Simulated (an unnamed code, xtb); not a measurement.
CH6GaNSn: which of two structures lies lower

We compare I, a singlet given by its coordinates, with II, a singlet given by its coordinates. Both are isolated molecules in the gas phase, relaxed with PBE-D3(BJ)/def2-SVP.

I (Å):

```xyz
10

C     0.7109   -1.9287   -0.7587
Ga    0.9128    0.9328    0.6876
N    -1.0207    0.0531    0.8004
Sn   -0.8744   -0.4523   -1.4133
H     1.2810   -2.2863   -1.6397
H     0.2079   -2.7994   -0.2891
H    -1.8016    0.6735    1.0578
H     0.4611    0.9407   -1.1966
H     1.4517   -1.5414   -0.0192
H    -1.0808   -0.7697    1.4156
```

Close contacts (Å): C1–Sn4 2.26, Ga2–N3 2.13, Ga2–Sn4 3.09, N3–Sn4 2.28, C1–H5 1.11, C1–H6 1.11, C1–H9 1.12, Ga2–H8 1.94, N3–H7 1.03, N3–H10 1.03, Sn4–H8 1.94.

II (Å):

```xyz
10

C    -1.7694   -1.7501    0.5731
Ga   -0.1270   -0.6202    0.5680
N    -0.4487    1.2588   -0.2592
Sn    1.4659    1.3332    1.0925
H    -1.2370    1.8789   -0.0344
H     0.0915    0.5860    2.1940
H    -2.0052   -2.0552   -0.4665
H    -0.2352    1.3638   -1.2578
H    -1.6276   -2.6589    1.1887
H    -2.6213   -1.1637    0.9723
```

Close contacts (Å): C1–Ga2 1.99, Ga2–N3 2.08, Ga2–Sn4 2.57, N3–Sn4 2.34, C1–H7 1.11, C1–H9 1.11, C1–H10 1.11, Ga2–H6 2.04, N3–H5 1.03, N3–H8 1.03, Sn4–H6 1.91.

Problem. Estimate which is lower in electronic energy at CCSD(T)/def2-SVP + ΔMP2/def2-TZVPP, and by roughly how much.

Solution. The CCSD(T)/def2-SVP + ΔMP2/def2-TZVPP calculation puts structure I lower, by 18.5 kJ/mol.

The same difference at several levels:

```tsv
level	geometry	E(II) − E(I) (kJ/mol)	departure from the last row (kJ/mol)	job, with rough time for the two
PBE-D3(BJ)/def2-SVP	PBE-D3(BJ)/def2-SVP	+25.2	+6.8	optimisation, 33 s
HF/def2-SVP	PBE-D3(BJ)/def2-SVP	+30.3	+11.8	part of the CCSD(T) run
MP2/def2-SVP	PBE-D3(BJ)/def2-SVP	+11.4	−7.1	part of the CCSD(T) run
CCSD(T)/def2-SVP	PBE-D3(BJ)/def2-SVP	+19.0	+0.5	single point
CCSD(T)/def2-SVP + ΔMP2/def2-TZVPP	PBE-D3(BJ)/def2-SVP	+18.5		single point, 32 s
```

None of the levels shown reverses the order. The largest departure from CCSD(T)/def2-SVP + ΔMP2/def2-TZVPP is that of HF/def2-SVP, 11.8 kJ/mol. Levels run at GFN2-xTB geometries aren't shown. The last row adds to CCSD(T) the change of the MP2 difference between the two basis sets, here −0.5 kJ/mol.

With harmonic frequencies from PBE-D3(BJ)/def2-SVP (ideal gas, rigid rotor, one conformer each, 298.15 K, 1 atm): on the last row, ΔE + ΔZPE = +18.5, ΔH = +19.0, ΔG = +18.0 kJ/mol.

The correlated steps freeze 15 core orbitals; the filled d shell of Ga and Sn is correlated, in a basis made for valence electrons. Atoms past krypton carry core potentials in the def2 sets and no spin–orbit term is included. Run with the unnamed code; the last row on 2 threads of Intel(R) Xeon(R) 6975P-C (Granite Rapids) on a shared host.

Timing: 14 timed runs behind this (inputs of 10 atoms), on 2 threads of Intel Xeon 6975P-C (Granite Rapids). The machines were shared, and the unnamed code was a development build.
